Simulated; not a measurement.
A set of 12 reactions (substitution), with CCSD(T)/CBS values in kJ/mol:

| reaction | ΔE |
| --- | --- |
| `C[Si](C)(F)Br` + `CN[SiH2]N` → `CN[SiH2]NC` + `C[SiH](F)Br` | 96.1 |
| `C[S][K]` + `[OH][Y]([OH])[OH]` → `C[O][Y]([OH])[OH]` + `[SH][K]` | 13.8 |
| `F[CH2][SnH2][Br]` + `BO` → `BOCF` + `[Br][SnH3]` | 22.7 |
| `C[CH2][SbH][SH]` + `N=C(O)O` → `COC(=N)O` + `[CH3][SbH][SH]` | 38.1 |
| `BNC[TeH]` + H–F → `FC[TeH]` + `BN` | 35.2 |
| `CCSC` + `[SiH3]S` → `CSCS[SiH3]` + CH₄ | -3.2 |
| `B[Te]C` + `[OH][Al]([F])[O][SiH3]` → `C[O][Al]([F])[O][SiH3]` + `B[TeH]` | 76.5 |
| `C[SiH2]B(F)F` + `C[O][SnH2][SeH]` → `C[O][SnH2][Se]C` + `FB(F)[SiH3]` | 48.6 |
| `C/C=C/C(C)C` + `C[O][Sn]([OH])([O]C)[O]C` → `C[O][Sn]([O]C)([O]C)[O]C` + `C/C=C/CC` | 66.6 |
| `C=CC(N)=O` + `C#CO` → `C#COC=C` + `NC=O` | 52.6 |
| `OC(F)(F)N[SiH3]` + H–F → `OC(F)(F)F` + `N[SiH3]` | 15.9 |
| `C/C=C/C(C)C` + `[F][AlH][NH][SiH3]` → `C[N]([SiH3])[AlH][F]` + `C/C=C/CC` | 53.2 |

Computed with an electronic-structure code on PBE0-D4/def2-TZVP structures; ΔE is electronic, products minus reactants. CCSD(T)/CBS is the MP2 limit (def2-TZVPP, def2-QZVPP) plus CCSD(T) − MP2 in def2-TZVPP, frozen cores. This one scheme is used for every species. Double bonds are as drawn, so ΔE can hold a change between cis and trans. Functionals use def2-TZVPP. B3LYP here is the variant with VWN-RPA as its local correlation; programs differ in this. Elements past krypton have def2 core potentials. For Br, K, Sb, Se, Sn, Te, Y outer-core shells are correlated without core-valence functions, which leaves a few kJ/mol of doubt a bond. Scalar relativity is left out up to krypton. Each species was taken in one conformer, which may not be the lowest.

(1) Give the mean, mean absolute and largest difference (level minus CCSD(T)/CBS, kJ/mol) for: PBE-D4, r2SCAN-D4, ωB97X-V, ωB97M-V, PBE, r2SCAN, B3LYP, HF/def2-TZVPP, MP2/def2-TZVPP, CCSD/def2-TZVPP, CCSD(T)/def2-TZVPP, MP2/def2-QZVPP, SCS-MP2/def2-QZVPP, MP2/CBS(def2). (Estimate.)

The largest T1 diagnostic in the set is 0.016, for `NC=O` (customary mark 0.02).

CCSD(T)/CBS is a level of theory with its own doubt, and the functionals carry their triple-zeta basis error, so these figures describe this set and don't rank the functionals.

Results:

(1) The program gave:
```json
{"level": "PBE-D4", "mean": "-5.6", "mean absolute": "5.6", "largest": "-10.9"}
{"level": "r2SCAN-D4", "mean": "-5.2", "mean absolute": "6.3", "largest": "-15.3"}
{"level": "ωB97X-V", "mean": "-6.6", "mean absolute": "7.3", "largest": "-16.1"}
{"level": "ωB97M-V", "mean": "-4.3", "mean absolute": "5.0", "largest": "-14.2"}
{"level": "PBE", "mean": "-6.5", "mean absolute": "6.9", "largest": "-17.3"}
{"level": "r2SCAN", "mean": "-5.4", "mean absolute": "6.6", "largest": "-17.0"}
{"level": "B3LYP", "mean": "-8.8", "mean absolute": "10.8", "largest": "-23.2"}
{"level": "HF/def2-TZVPP", "mean": "-12.0", "mean absolute": "16.3", "largest": "-28.8"}
{"level": "MP2/def2-TZVPP", "mean": "1.5", "mean absolute": "2.6", "largest": "7.6"}
{"level": "CCSD/def2-TZVPP", "mean": "-3.5", "mean absolute": "5.1", "largest": "-10.6"}
{"level": "CCSD(T)/def2-TZVPP", "mean": "-2.9", "mean absolute": "3.5", "largest": "-7.6"}
{"level": "MP2/def2-QZVPP", "mean": "3.1", "mean absolute": "4.1", "largest": "8.9"}
{"level": "SCS-MP2/def2-QZVPP", "mean": "-1.1", "mean absolute": "1.4", "largest": "-2.9"}
{"level": "MP2/CBS(def2)", "mean": "4.4", "mean absolute": "5.6", "largest": "10.4"}
```

Wall-clock times of runs on species here (2 to 21 atoms): PBE-D4/def2-TZVPP single point (45 runs), 0.2 to 9 s each on 2 to 4 threads, plus one NVIDIA H100 GPU for 5 of the runs; r2SCAN-D4/def2-TZVPP single point (45 runs), 0.5 to 12 s each on 2 to 4 threads, plus one NVIDIA H100 GPU for 5 of the runs; wB97X-V/def2-TZVPP single point (45 runs), 0.4 to 18 s each on 2 to 4 threads, plus one NVIDIA H100 GPU for 5 of the runs; MP2/def2-QZVPP single point (36 runs), 3.4 to 45 s each on 2 to 4 threads, plus one NVIDIA H100 GPU for 7 of the runs; CCSD(T)/def2-QZVPP single point (8 runs), 0.75 s to 7.5 min each on 2 to 4 threads; PBE0-D4/def2-TZVP vibrational analysis (32 runs), 1.2 s to 7.6 min each on 2 to 4 threads. They ran on various AMD EPYC, Arm Neoverse and Intel Xeon processors (where recorded). Some hosts and some GPUs were shared, and the program was a development build.
